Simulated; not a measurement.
The numbers below are computed, except where a source is named.
The polonium ion Po62+, configuration [Ar] 3d4 (the NIST ground configuration). Code: a radial shooting solver on a logarithmic mesh with Libxc functionals. Model: Dirac Kohn-Sham, BLYP, spin-unpolarised, spherical densities, finite nucleus; open shells fill j = l - 1/2 first; Fermi nuclear charge, rms radius 5.5628 fm.

Normalised radial functions P(r) = r R(r) (large component), r in bohr:

r	2s1/2	2p1/2	3p3/2
0.0008493	0.8049	0.1025	0.0068
0.001071	0.9466	0.1287	0.0105
0.001362	1.1123	0.1638	0.0163
0.001717	1.2898	0.2082	0.0250
0.002165	1.4807	0.2665	0.0382
0.002753	1.6847	0.3466	0.0588
0.003472	1.8758	0.4499	0.0887
0.004378	2.0416	0.5869	0.1327
0.005566	2.1566	0.7750	0.1991
0.007019	2.1743	1.0138	0.2908
0.008852	2.0526	1.3203	0.4176
0.01125	1.7244	1.7180	0.5935
0.01419	1.1640	2.1802	0.8102
0.0179	0.3423	2.7017	1.0662
0.02275	-0.7518	3.2568	1.3451
0.02869	-1.9352	3.7280	1.5723
0.03618	-3.0434	4.0240	1.6669
0.046	-3.8359	4.0205	1.5004
0.05801	-4.0218	3.6394	0.9736
0.07316	-3.5586	2.9128	0.0620
0.093	-2.5752	1.9642	-1.1324
0.1173	-1.5078	1.0999	-2.1818
0.1479	-0.6777	0.4815	-2.7097
0.188	-0.2104	0.1478	-2.4739
0.2371	-0.0450	0.0317	-1.6835
0.2991	-0.0058	0.0042	-0.8253
0.3802	-0.0004	0.0003	-0.2615
0.4794	0.0000	0.0000	-0.0533
0.6046	0.0000	0.0000	-0.0060
0.7686	0.0000	0.0000	-0.0003
0.9694	0.0000	0.0000	0.0000

2s1/2: eigenvalue -21170 eV, 1 radial node at r = 0.0194 bohr, <r> = 0.0643 bohr, 90 % of the charge inside 0.101 bohr. 2p1/2: eigenvalue -20563 eV, 0 radial nodes, <r> = 0.0526 bohr, 90 % of the charge inside 0.0881 bohr. 3p3/2: eigenvalue -7140.3 eV, 1 radial node at r = 0.0741 bohr, <r> = 0.165 bohr, 90 % of the charge inside 0.245 bohr.

Time and hardware: the run behind this took 0.06 s (wall time) on one thread (processor not recorded).
